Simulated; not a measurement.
`COB(N)OC` + H₂S → `COB(N)S` + CH₃OH  (ligand exchange at a B–O bond)

Computed with an electronic-structure code on PBE0-D4/def2-TZVP structures; ΔE is electronic, products minus reactants. CCSD(T)/CBS adds triple-zeta CCSD(T) − MP2 to the extrapolated MP2 energy (def2 sets, frozen cores). This one scheme is used for every species. DFT in def2-TZVPP. Each species was taken in one conformer, which may not be the lowest.

`COB(N)OC`:

```xyz
14

C     0.475   -1.868    0.649
O     0.436   -0.703   -0.131
B    -0.343    0.366    0.240
N    -1.144    0.376    1.403
O    -0.349    1.479   -0.555
C     0.433    1.517   -1.725
H     1.152   -2.576    0.169
H    -0.513   -2.336    0.726
H     0.850   -1.666    1.660
H    -1.700    1.176    1.640
H    -1.211   -0.385    2.051
H     1.497    1.399   -1.502
H     0.142    0.731   -2.428
H     0.275    2.489   -2.196
```

H₂S:

Z-matrix (Å, degrees):
```
S
H 1 1.341
H 1 1.341 2 92.3
```

`COB(N)S`:

Z-matrix (Å, degrees):
```
C
O 1 1.403
H 1 1.095 2 111.6
H 1 1.095 2 111.6 3 122.3
H 1 1.090 2 107.7 3 -118.8
B 2 1.365 1 124.4 3 -61.4
S 6 1.841 2 125.1 1 0.1
N 6 1.403 2 117.5 1 -179.9
H 7 1.339 6 97.6 2 0.3
H 8 1.005 6 121.2 2 0.1
H 8 1.002 6 123.9 2 -179.9
```

CH₃OH:

Cartesian coordinates in Å:
```
C -0.152 -0.315 0.068
O 0.232 1.019 0.310
H -0.707 -0.652 0.943
H 0.710 -0.980 -0.066
H -0.807 -0.409 -0.808
H 0.725 1.337 -0.448
```

```tsv
level	ΔE (kJ/mol)
ωB97X-V	62.0
revPBE	47.5
```

Question: What does CCSD(T)/CBS give? (An estimate is asked.)

Answer: Computed: +60.9 kJ/mol. The listed levels differ from it by 1.1, -13.4 kJ/mol.

Largest T1 diagnostic among the species: 0.012.

At CCSD(T), def2-SVP lies +14.6 kJ/mol from the extrapolated value and def2-TZVPP +3.1 kJ/mol. Leaving LDA and LC-ωPBE aside and taking each functional with its dispersion term where it has one, the values, not all of them listed here, spread over 20.8 kJ/mol, from revPBE-D4 to CAM-B3LYP-D4. LDA lies +8.8 kJ/mol from PBE without D4.

CCSD(T)/CBS has its own doubt, a few kJ/mol and more with outer-core shells, so smaller differences from it don't rank the levels.

Wall times of runs on species here (3 to 14 atoms): revPBE-D4/def2-TZVPP single point (4 runs), 0.15 to 2 s each on 2 to 8 threads; PBE-D4/def2-TZVPP single point (4 runs), 0.2 to 2.5 s each on 2 to 8 threads; LC-wPBE/def2-TZVPP single point (2 runs), 1.9 to 2.6 s each on 4 to 8 threads; CCSD(T)/def2-SVP single point (4 runs), 0.15 to 8 s each on 2 to 8 threads; PBE0-D4/def2-TZVP relaxation (4 runs), 0.6 to 76 s each on 2 to 8 threads; PBE0-D4/def2-TZVP vibrational analysis (4 runs), 2.9 s to 2.3 min each on 2 to 8 threads. The processor was Arm Neoverse V1 (where recorded). Some hosts were shared, and the program was a development build.
